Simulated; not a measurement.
Reactions of CH5BOZn (`CO[BH][ZnH]`).

Isolated molecules relaxed with PBE0-D4/def2-TZVP; ΔE leaves out vibrations. CBS: MP2 limit from def2 TZ/QZ plus the TZ coupled-cluster correction, frozen cores. This one scheme is used for every species. Functionals use def2-TZVPP. For Br outer-core shells are correlated without core-valence functions, which leaves a few kJ/mol of doubt a bond. Scalar relativity is left out up to krypton. Each species was taken in one conformer, which may not be the lowest.

```tsv
reaction	PBE-D4 (kcal/mol)	CCSD(T)/CBS(def2) (kcal/mol)
`CO[BH][ZnH]` + silanol → `O[SiH2][BH][ZnH]` + CH₃OH	35.2	36.2
`CO[BH][ZnH]` + HBr → `COBBr` + `[ZnH2]`	-25.2	-26.5
`CO[BH][ZnH]` + H₂O → `COBO` + `[ZnH2]`	-36.8	-37.4
`CO[BH][ZnH]` + `C[SiH3]` → `C[SiH2][BH][ZnH]` + CH₃OH	37.1	37.9
`CO[BH][ZnH]` + CH₄ → `C[BH][ZnH]` + CH₃OH	36.5	36.4
`CO[BH][ZnH]` + HCl → `COBCl` + `[ZnH2]`	-27.7	-28.2
`CO[BH][ZnH]` + acetylene → `C#C[BH][ZnH]` + CH₃OH	17.6	20.0
`CO[BH][ZnH]` + `CCO[SiH3]` → `CBOC` + `[SiH3]O[CH2][ZnH]`	-7.5	-7.9
`CO[BH][ZnH]` + H₂S → `COBS` + `[ZnH2]`	-23.7	-23.4
`CO[BH][ZnH]` + H–F → `COBF` + `[ZnH2]`	-39.8	-40.7
```

Largest T1 diagnostic: 0.016, for `[ZnH2]`.

Wall-clock times of runs on species here (2 to 12 atoms): PBE0-D4/def2-TZVPP single point (24 runs), 0.15 to 4 s each; PBE0-D4/def2-TZVP vibrational analysis (22 runs), 0.8 s to 2.5 min each. They ran on 2 to 4 threads of various AMD EPYC and Arm Neoverse processors (where recorded). Some hosts were shared, so the times are rough. The program was a development build.
